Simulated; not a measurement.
Values are calculated unless marked as measured or tabulated.
Delta-SCF ionisation energy (eV) across the periodic table, ions of charge +3 in their NIST ground configurations, period by period with the f blocks last; some elements are not shown. Level of theory: scalar-relativistic Kohn-Sham, LDA (Slater exchange, Perdew-Wang correlation), spin-unpolarised, spherical densities, finite nucleus; Fermi nuclear charge, rms radius of each element as measured or else 0.836 A^(1/3) + 0.57 fm (a radial shooting solver on a logarithmic mesh with Libxc functionals).

B 262.89  C 63.391  N 77.476  O 76.964  F 85.877  Ne 94.699
Mg 112.33  Al 121.20  Si 45.093  P 52.185  S 46.980  Cl 52.371  Ar 57.725
K 63.086  Ca 68.480  Sc 73.921  Ti 43.542  V 46.139  Cr 48.636  Mn 51.047  Fe 53.385  Co 55.659  Ni 57.874  Cu 60.038  Zn 62.156  Ga 64.230  Ge 46.651  As 51.112  Se 42.570  Br 46.349  Kr 50.075
Rb 53.785  Sr 57.499  Zr 34.379  Nb 37.091  Mo 39.700  Tc 42.236  Ru 44.718  Rh 47.156  Pd 49.559  Ag 51.934  Cd 54.286  In 56.618  Sn 41.554  Sb 44.812  Te 36.902  I 39.799  Xe 42.631
Cs 45.433  Ba 48.222  Lu 47.093  Hf 33.140  Ta 35.367  W 37.545  Re 39.686  Os 41.799  Ir 43.886  Pt 45.954  Au 48.005  Hg 50.043  Tl 52.070  Pb 43.173  Bi 45.893  Po 35.016  At 37.523  Rn 39.952
Fr 42.338  Ra 44.700  Lr 46.576  Rf 32.314  Db 33.021  Sg 34.950  Bh 36.837  Hs 38.359
La 51.009  Ce 38.125  Pr 39.368  Nd 40.470  Pm 41.453  Sm 42.335  Eu 43.126  Gd 43.839  Tb 44.478  Dy 45.052  Ho 45.565  Er 46.023  Tm 46.427  Yb 46.783
Ac 47.048  Th 29.553  Pa 31.305  U 32.934  Np 34.464  Pu 35.914  Am 37.295  Cm 38.614  Bk 39.881  Cf 41.099  Es 42.272  Fm 43.404  Md 44.497  No 45.554

Spin polarisation and multiplet splitting are left out, so open shells lie too high by an amount that depends on their filling. Spin-orbit splitting is averaged out at the scalar-relativistic level.

Time and hardware: 204 timed runs behind this took 0.03 to 5.1 s of wall time each (median 0.15 s), on one thread (processor not recorded).
